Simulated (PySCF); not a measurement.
Run times: francium in even-tempered 19s14p5d4f4g

Measured wall times of calculations with PySCF 2.14 in an even-tempered Gaussian basis (19 s from 24 bohr⁻², ratio 2.2; 14 p from 31 bohr⁻², ratio 2.2; 5 d from 120 bohr⁻², ratio 2.4; 4 f from 180 bohr⁻², ratio 2.4; 4 g from 270 bohr⁻², ratio 2.4), with the spin-free X2C one-electron Hamiltonian (Gaussian nucleus), run from one Python driver. Hardware: 1 thread of Neoverse-N1 on a shared host, 1.3 GiB allowed. The two-electron integrals over 150 functions were computed once and kept in memory (2.1 CPU seconds with the set-up); the times below exclude them. Kohn-Sham runs start from converged Hartree-Fock orbitals.

Launch command (the driver calls PySCF for each step listed in the task file):

```bash
OMP_NUM_THREADS=1 python atomrun2.py TASK.json OUT
```

```tsv
species	step	iterations	wall time (s)
Fr⁷²⁺ [Ne] 3s2 3p3	UHF with spin-orbit constants	1	22
Fr⁷²⁺ [Ne] 3s2 3p3	LDA	4	1.2
Fr⁷²⁺ [Ne] 3s2 3p3	PBE	3	1.2
Fr⁷²⁺ [Ne] 3s2 3p3	PBE0	3	3.5
Fr⁷²⁺ [Ne] 3s2 3p3	r2SCAN	3	3
Fr⁷²⁺ [Ne] 3s2 3p3	M06-L	3	2.9
Fr⁷²⁺ [Ne] 3s2 3p3	B2PLYP	3	10
Fr⁷²⁺ [Ne] 3s2 3p3	MP2 (13 electrons)		6.7
Fr⁷³⁺ [Ne] 3s2 3p2	UHF with spin-orbit constants	4	23
Fr⁷³⁺ [Ne] 3s2 3p2	LDA	4	1.2
Fr⁷³⁺ [Ne] 3s2 3p2	PBE	3	1.2
Fr⁷³⁺ [Ne] 3s2 3p2	PBE0	4	4.4
Fr⁷³⁺ [Ne] 3s2 3p2	r2SCAN	4	3.7
Fr⁷³⁺ [Ne] 3s2 3p2	M06-L	4	3.7
Fr⁷³⁺ [Ne] 3s2 3p2	B2PLYP	4	12
Fr⁷³⁺ [Ne] 3s2 3p2	MP2 (12 electrons)		6.9
Fr⁷⁴⁺ [Ne] 3s2 3p1	UHF with spin-orbit constants	4	23
Fr⁷⁴⁺ [Ne] 3s2 3p1	LDA	4	1.2
Fr⁷⁴⁺ [Ne] 3s2 3p1	PBE	3	1.2
Fr⁷⁴⁺ [Ne] 3s2 3p1	PBE0	4	4.4
Fr⁷⁴⁺ [Ne] 3s2 3p1	r2SCAN	4	3.7
Fr⁷⁴⁺ [Ne] 3s2 3p1	M06-L	4	3.7
Fr⁷⁴⁺ [Ne] 3s2 3p1	B2PLYP	4	11
Fr⁷⁴⁺ [Ne] 3s2 3p1	MP2 (11 electrons)		6.1
```

Peak memory of the process: 0.82 GiB. Times on a shared host vary from run to run.
